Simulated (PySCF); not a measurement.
Stepwise substitution at one centre (Ge F-OCH3). Isolated molecules, 0 K electronic values unless said otherwise. One relaxed conformer stands for each flexible species; it need not be the lowest. Strings in code marks are SMILES.

The numbers are results of B3LYP-D3(BJ)/def2-TZVP // B3LYP-D3(BJ)/def2-SVP (PySCF), not measurements. All candidates: neutral, multiplicity 1. B3LYP has the VWN-RPA correlation part, as in Gaussian. Delta-SCF ions had no search for a lower state. Excitations are Tamm–Dancoff values on a coarser integration grid. The basis has no diffuse functions, so Rydberg states are missing or too high.

| Item | Value |
|---|---|
| S1 excitation (TDA) | 6.23 eV |
| vertical ionisation energy (Delta-SCF) | 11.81 eV |
| HOMO–LUMO gap | 7.49 eV |

Problem. Identify which member has these values.
A. `C[O][Ge]([F])([F])[F]`
B. `C[O][Ge]([F])([F])[O]C` (C–O–Ge–F torsion 170°, F–Ge–O–C torsion 67°)
C. `C[O][Ge]([O]C)([O]C)[O]C`
D. `[F][Ge]([F])([F])[F]`

Solution. A, `C[O][Ge]([F])([F])[F]`. The others give `[F][Ge]([F])([F])[F]`: 8.42 eV, 15.10 eV, 9.95 eV; `C[O][Ge]([F])([F])[O]C` (C–O–Ge–F torsion 170°, F–Ge–O–C torsion 67°): 6.32 eV, 10.75 eV, 7.55 eV; `C[O][Ge]([O]C)([O]C)[O]C`: 6.56 eV, 9.65 eV, 7.67 eV
